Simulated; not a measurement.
# Nudged elastic band run: BrH$_{5}$OSi

Input:

```yaml
crystal:
  periodic: [false, false, false]
  atoms:
    - { symbol: Si, position_ang: [0.389446, 0.882505, -0.388545] }
    - { symbol: H, position_ang: [0.443714, -0.349555, -1.279813] }
    - { symbol: H, position_ang: [1.516988, 1.7932, -0.765687] }
    - { symbol: H, position_ang: [-0.931117, 1.555706, -0.666327] }
    - { symbol: O, position_ang: [0.612648, 0.486733, 1.224589] }
    - { symbol: H, position_ang: [-0.631357, -1.897139, -0.423809] }
    - { symbol: Br, position_ang: [-1.388816, -2.281613, 0.744662] }
    - { symbol: H, position_ang: [-0.011406, -0.189837, 1.55493] }
basis:
  gaussian: { orbitals: def2-SVP }
hamiltonian:
  xc: pbe
  dispersion: d4
neb:
  order_check: false
  images: 5
  f_tol: 0.05
  max_iterations: 60
  final_atoms:
    - { symbol: Si, position_ang: [0.16902345, 0.31684585, 0.47018636] }
    - { symbol: H, position_ang: [-0.18518633, -0.85617228, -2.83997929] }
    - { symbol: H, position_ang: [1.42786483, 0.24402324, -0.32708188] }
    - { symbol: H, position_ang: [-0.97144666, 0.92385753, -0.29468492] }
    - { symbol: O, position_ang: [0.55345242, 1.18471278, 1.84400655] }
    - { symbol: H, position_ang: [-0.3395208, -1.35973607, -2.27782883] }
    - { symbol: Br, position_ang: [-0.47917682, -1.78606041, 0.95235288] }
    - { symbol: H, position_ang: [-0.17491007, 1.33252935, 2.47302912] }
  initial_path:
    images:
      - { positions_ang: [[0.389446, 0.882505, -0.388545], [0.443714, -0.349555, -1.279813], [1.516988, 1.7932, -0.765687], [-0.931117, 1.555706, -0.666327], [0.612648, 0.486733, 1.224589], [-0.631357, -1.897139, -0.423809], [-1.388816, -2.281613, 0.744662], [-0.011406, -0.189837, 1.55493]] }
      - { positions_ang: [[0.3203342, 0.73629776, -0.27222343], [0.24942453, -0.37240781, -1.41291728], [1.52760968, 1.29747802, -0.67098115], [-0.99215685, 1.37507845, -0.56187803], [0.60020146, 0.643057, 1.29705521], [-0.56455071, -1.70559604, -0.77005857], [-1.141248, -2.2183301, 0.61926564], [0.00048569, 0.24442272, 1.77173761]] }
      - { positions_ang: [[0.25122241, 0.59009052, -0.15590187], [0.05513506, -0.39526062, -1.54602156], [1.53823136, 0.80175604, -0.5762753], [-1.05319671, 1.19445091, -0.45742906], [0.58775492, 0.79938099, 1.36952142], [-0.49774442, -1.51405308, -1.11630813], [-0.89368, -2.1550472, 0.49386929], [0.01237739, 0.67868244, 1.98854522]] }
      - { positions_ang: [[0.18211061, 0.44388328, -0.0395803], [-0.13915442, -0.41811343, -1.67912585], [1.54885305, 0.30603406, -0.48156945], [-1.11423656, 1.01382336, -0.35298009], [0.57530837, 0.95570499, 1.44198763], [-0.43093813, -1.32251011, -1.4625577], [-0.64611201, -2.0917643, 0.36847293], [0.02426908, 1.11294216, 2.20535283]] }
      - { positions_ang: [[0.17774822, 0.40153747, 0.13034192], [-0.15449839, -0.56413305, -2.06607699], [1.50852364, 0.28536379, -0.43007359], [-1.06663993, 0.98383475, -0.33354836], [0.56802306, 1.03204092, 1.57599393], [-0.40046569, -1.33491877, -1.73431474], [-0.59046695, -1.989863, 0.56309958], [-0.04212397, 1.18613789, 2.29457826]] }
      - { positions_ang: [[0.17338584, 0.35919166, 0.30026414], [-0.16984236, -0.71015266, -2.45302814], [1.46819423, 0.26469351, -0.37857774], [-1.0190433, 0.95384614, -0.31411664], [0.56073774, 1.10837685, 1.71000024], [-0.36999324, -1.34732742, -2.00607179], [-0.53482188, -1.88796171, 0.75772623], [-0.10851702, 1.25933362, 2.38380369]] }
      - { positions_ang: [[0.16902345, 0.31684585, 0.47018636], [-0.18518633, -0.85617228, -2.83997929], [1.42786483, 0.24402324, -0.32708188], [-0.97144666, 0.92385753, -0.29468492], [0.55345242, 1.18471278, 1.84400655], [-0.3395208, -1.35973607, -2.27782883], [-0.47917682, -1.78606041, 0.95235288], [-0.17491007, 1.33252935, 2.47302912]] }
```

Command:

```bash
$ dft run input.yaml --threads 2 --pin off --max-ram 3072MiB --backend cpu --events-out ev --progress --plain --runs-dir out
```

Output, in part (warnings, iteration lines, the closing report on the highest movable image, with atoms numbered from 0):

```
NEB end point (image 0): max|allowed force component| = 2.839e-2 eV/Å (the criterion of neb.relax_end_points is 1.000e-2)
NEB end point (image 6): max|allowed force component| = 2.836e-2 eV/Å (the criterion of neb.relax_end_points is 1.000e-2)
NEB iter   1: max|band force component| = 6.750e0 eV/Å  barrier→ = 2.5534 eV  barrier← = 3.2440 eV  Δτ_max = 0.2000 Å  (175 SCF iters)
NEB iter   2: max|band force component| = 1.332e0 eV/Å  barrier→ = 1.4223 eV  barrier← = 2.1129 eV  Δτ_max = 0.2000 Å  (150 SCF iters)
NEB iter   3: max|band force component| = 8.833e-1 eV/Å  barrier→ = 1.0460 eV  barrier← = 1.7366 eV  Δτ_max = 0.1998 Å  (141 SCF iters)
NEB iter   4: max|band force component| = 8.940e-1 eV/Å  barrier→ = 0.9456 eV  barrier← = 1.6362 eV  Δτ_max = 0.1018 Å  (134 SCF iters)
NEB iter   5: max|band force component| = 8.018e-1 eV/Å  barrier→ = 0.9306 eV  barrier← = 1.6213 eV  Δτ_max = 0.1019 Å  (136 SCF iters)
NEB iter   6: max|band force component| = 5.624e-1 eV/Å  barrier→ = 0.8206 eV  barrier← = 1.5112 eV  Δτ_max = 0.1004 Å  (133 SCF iters)
NEB iter   7: max|band force component| = 6.923e-1 eV/Å  barrier→ = 0.8707 eV  barrier← = 1.5613 eV  CI = image 2  Δτ_max = 0.1008 Å  (134 SCF iters)
NEB iter   8: max|band force component| = 6.968e-1 eV/Å  barrier→ = 0.9731 eV  barrier← = 1.6637 eV  CI = image 2  Δτ_max = 0.1001 Å  (135 SCF iters)
NEB iter   9: max|band force component| = 6.827e-1 eV/Å  barrier→ = 1.0246 eV  barrier← = 1.7153 eV  CI = image 2  Δτ_max = 0.1978 Å  (134 SCF iters)
NEB iter  10: max|band force component| = 7.403e-1 eV/Å  barrier→ = 1.0755 eV  barrier← = 1.7661 eV  CI = image 2  Δτ_max = 0.1705 Å  (138 SCF iters)
NEB iter  11: max|band force component| = 3.442e-1 eV/Å  barrier→ = 1.0643 eV  barrier← = 1.7549 eV  CI = image 2  Δτ_max = 0.0989 Å  (134 SCF iters)
NEB iter  12: max|band force component| = 3.198e-1 eV/Å  barrier→ = 1.0444 eV  barrier← = 1.7351 eV  CI = image 2  Δτ_max = 0.0859 Å  (133 SCF iters)
NEB iter  13: max|band force component| = 3.395e-1 eV/Å  barrier→ = 1.0378 eV  barrier← = 1.7284 eV  CI = image 2  Δτ_max = 0.0435 Å  (136 SCF iters)
NEB iter  14: max|band force component| = 2.460e-1 eV/Å  barrier→ = 1.0333 eV  barrier← = 1.7240 eV  CI = image 2  Δτ_max = 0.0435 Å  (134 SCF iters)
NEB iter  15: max|band force component| = 1.591e-1 eV/Å  barrier→ = 1.0289 eV  barrier← = 1.7196 eV  CI = image 2  Δτ_max = 0.0435 Å  (134 SCF iters)
NEB iter  16: max|band force component| = 7.639e-2 eV/Å  barrier→ = 1.0259 eV  barrier← = 1.7166 eV  CI = image 2  Δτ_max = 0.0865 Å  (136 SCF iters)
NEB iter  17: max|band force component| = 7.216e-2 eV/Å  barrier→ = 1.0243 eV  barrier← = 1.7149 eV  CI = image 2  Δτ_max = 0.0864 Å  (137 SCF iters)
NEB iter  18: max|band force component| = 8.421e-2 eV/Å  barrier→ = 1.0235 eV  barrier← = 1.7142 eV  CI = image 2  Δτ_max = 0.0435 Å  (137 SCF iters)
NEB iter  19: max|band force component| = 1.140e-1 eV/Å  barrier→ = 1.0235 eV  barrier← = 1.7141 eV  CI = image 2  Δτ_max = 0.0217 Å  (134 SCF iters)
NEB iter  20: max|band force component| = 1.020e-1 eV/Å  barrier→ = 1.0234 eV  barrier← = 1.7140 eV  CI = image 2  Δτ_max = 0.0217 Å  (131 SCF iters)
NEB iter  21: max|band force component| = 9.810e-2 eV/Å  barrier→ = 1.0232 eV  barrier← = 1.7138 eV  CI = image 2  Δτ_max = 0.0217 Å  (130 SCF iters)
NEB iter  22: max|band force component| = 7.960e-2 eV/Å  barrier→ = 1.0232 eV  barrier← = 1.7138 eV  CI = image 2  Δτ_max = 0.0218 Å  (105 SCF iters)
NEB iter  23: max|band force component| = 5.094e-2 eV/Å  barrier→ = 1.0232 eV  barrier← = 1.7138 eV  CI = image 2  Δτ_max = 0.0217 Å  (103 SCF iters)
NEB iter  24: max|band force component| = 3.095e-2 eV/Å  barrier→ = 1.0232 eV  barrier← = 1.7138 eV  CI = image 2  Δτ_max = 0.0000 Å  (234 SCF iters)
Total energy: -80022.55374666 eV, -2940.7746089546 hartree
Atom 0 at     0.119927     0.555664    -0.186366 Å, force    -0.002939    -0.001340    -0.000955 eV/Å
Atom 1 at     0.470859    -0.751104    -1.351787 Å, force    -0.001246    -0.000920     0.001314 eV/Å
Atom 2 at     1.272774     1.198822    -0.905293 Å, force     0.000531     0.000175    -0.000306 eV/Å
Atom 3 at    -1.163348     1.128855    -0.684921 Å, force     0.000118    -0.000001    -0.000096 eV/Å
Atom 4 at     0.679732     0.588677     1.374205 Å, force     0.004994     0.002463     0.003338 eV/Å
Atom 5 at    -0.104258    -1.185553    -0.821754 Å, force     0.001362     0.001297    -0.001064 eV/Å
Atom 6 at    -1.381210    -1.573816     0.625202 Å, force    -0.000136    -0.000347     0.000187 eV/Å
Atom 7 at     0.105623     0.038454     1.950715 Å, force    -0.002684    -0.001328    -0.002419 eV/Å
Dipole moment:     0.216111     0.274654    -0.285098 e Å
```

The run converged. A vibrational analysis at the climbing image gives one clearly imaginary mode, 651i cm⁻¹: a first-order saddle point. The orbitals stay closed-shell, which can raise the energy where a bond breaks towards radicals; this wasn't checked here.

Final band (atoms are numbered from 1 in the order of the input):

| image | path coordinate (Å) | energy (eV) | Si1–H2 (Å) | H6–Br7 (Å) | Si1–Br7 (Å) |
| --- | --- | --- | --- | --- | --- |
| 0 | 0.00 | 0.00 | 1.52 | 1.44 | 3.80 |
| 1 | 0.90 | 0.14 | 1.54 | 1.49 | 3.29 |
| 2 | 1.80 | 1.02 | 1.79 | 1.97 | 2.73 |
| 3 | 2.95 | 0.03 | 2.52 | 2.39 | 2.33 |
| 4 | 4.11 | -0.61 | 3.33 | 2.79 | 2.26 |
| 5 | 5.27 | -0.68 | 3.84 | 3.14 | 2.25 |
| 6 | 6.43 | -0.69 | 3.53 | 3.26 | 2.25 |

The run took 2.5 min on 2 threads of Arm Neoverse V2, on a shared host, peak memory 0.13 GiB.
